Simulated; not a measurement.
Program: an electronic-structure code.

input.yaml

```yaml
crystal:
  periodic: [false, false, false]
  atoms:
    - { symbol: Ta, position_ang: [-0.092566, -0.005255, -0.019263] }
    - { symbol: F, position_ang: [1.804123, -0.076859, 0.04042] }
    - { symbol: Cl, position_ang: [-0.025504, 0.016562, 2.370753] }
    - { symbol: Cl, position_ang: [-0.012975, 0.03213, -2.360281] }
    - { symbol: O, position_ang: [-1.048122, 1.627497, 0.05116] }
    - { symbol: H, position_ang: [-1.416495, 2.114349, 0.810174] }
    - { symbol: O, position_ang: [-1.104218, -1.597159, 0.041074] }
    - { symbol: H, position_ang: [-1.603946, -2.057785, 0.737934] }
    - { symbol: Cl, position_ang: [4.497504, 0.044821, -0.012571] }
magnetization:
  spin_polarized: true
  initial_magnetization: 2
basis:
  gaussian: { orbitals: def2-SVP }
hamiltonian:
  xc: pbe
neb:
  order_check: false
  images: 5
  f_tol: 0.05
  max_iterations: 8
  spring: 0.1
  final_atoms:
    - { symbol: Ta, position_ang: [0.2979025, -0.24277184, -0.12123269] }
    - { symbol: F, position_ang: [1.69436664, -1.52260643, -0.22397744] }
    - { symbol: Cl, position_ang: [1.02186902, -0.12392256, 2.35284084] }
    - { symbol: Cl, position_ang: [0.3124586, 0.08767855, -2.42170565] }
    - { symbol: O, position_ang: [-0.76231935, 1.29103834, 0.24749619] }
    - { symbol: H, position_ang: [-0.81527857, 2.19933244, 0.58516361] }
    - { symbol: O, position_ang: [-1.06268752, -1.51282761, 0.19932896] }
    - { symbol: H, position_ang: [-1.96210705, -1.41557866, 0.56151387] }
    - { symbol: Cl, position_ang: [2.27359672, 1.33795878, 0.47997232] }
  initial_path:
    images:
      - { positions_ang: [[-0.092566, -0.005255, -0.019263], [1.804123, -0.076859, 0.04042], [-0.025504, 0.016562, 2.370753], [-0.012975, 0.03213, -2.360281], [-1.048122, 1.627497, 0.05116], [-1.416495, 2.114349, 0.810174], [-1.104218, -1.597159, 0.041074], [-1.603946, -2.057785, 0.737934], [4.497504, 0.044821, -0.012571]] }
      - { positions_ang: [[-0.06164581, -0.00347807, -0.01288242], [1.92947936, -0.05195557, 0.02771618], [-0.01785532, 0.01123382, 2.40379439], [-0.00766765, 0.02127804, -2.39689389], [-1.0347543, 1.66846649, 0.03357324], [-1.43925864, 2.03142281, 0.83386453], [-1.0733419, -1.64750355, 0.02708478], [-1.62222075, -1.95971518, 0.75008558], [4.325066, 0.02855219, -0.0069424]] }
      - { positions_ang: [[-0.03072563, -0.00170113, -0.00650183], [2.05483571, -0.02705213, 0.01501236], [-0.01020663, 0.00590565, 2.43683578], [-0.00236029, 0.01042608, -2.43350677], [-1.02138659, 1.70943598, 0.01598648], [-1.46202228, 1.94849663, 0.85755507], [-1.04246579, -1.69784809, 0.01309556], [-1.64049549, -1.86164535, 0.76223717], [4.15262801, 0.01228338, -0.00131381]] }
      - { positions_ang: [[0.00019456, 7.58e-05, -0.00012125], [2.18019207, -0.0021487, 0.00230854], [-0.00255795, 0.00057747, 2.46987717], [0.00294706, -0.00042588, -2.47011966], [-1.00801889, 1.75040547, -0.00160028], [-1.48478592, 1.86557044, 0.8812456], [-1.01158969, -1.74819264, -0.00089367], [-1.65877024, -1.76357553, 0.77438875], [3.98019001, -0.00398544, 0.00431479]] }
      - { positions_ang: [[0.09943054, -0.08087342, -0.04049173], [2.01825026, -0.50896794, -0.07312012], [0.33891771, -0.04092254, 2.43086506], [0.10611757, 0.02894226, -2.45398166], [-0.92611904, 1.59728309, 0.08143188], [-1.26161681, 1.97682444, 0.7825516], [-1.0286223, -1.66973763, 0.06584721], [-1.75988251, -1.64757657, 0.70343046], [3.41132558, 0.4433293, 0.1628673]] }
      - { positions_ang: [[0.19866652, -0.16182263, -0.08086221], [1.85630845, -1.01578719, -0.14854878], [0.68039337, -0.08242255, 2.39185295], [0.20928808, 0.05831041, -2.43784366], [-0.84421919, 1.44416071, 0.16446403], [-1.03844769, 2.08807844, 0.68385761], [-1.04565491, -1.59128262, 0.13258809], [-1.86099478, -1.53157761, 0.63247217], [2.84246115, 0.89064404, 0.32141981]] }
      - { positions_ang: [[0.2979025, -0.24277184, -0.12123269], [1.69436664, -1.52260643, -0.22397744], [1.02186902, -0.12392256, 2.35284084], [0.3124586, 0.08767855, -2.42170565], [-0.76231935, 1.29103834, 0.24749619], [-0.81527857, 2.19933244, 0.58516361], [-1.06268752, -1.51282761, 0.19932896], [-1.96210705, -1.41557866, 0.56151387], [2.27359672, 1.33795878, 0.47997232]] }
```

Launched with:

```bash
$ dft run input.yaml --threads 4 --pin off --max-ram 5120MiB --backend cpu --events-out ev --progress --plain --runs-dir out
```

Problem. What happens when this is run?

Solution. The program refused the input.

```
Error: a molecule whose nuclei and cores have a total charge of 91 cannot have a net charge of 0 together with 2 unpaired electrons
```

The PBE/def2-SVP path search behind this (9 atoms in its input) lasted 0.03 s of wall time on 4 threads of Arm Neoverse V2. The host was shared, and the program was a development build.
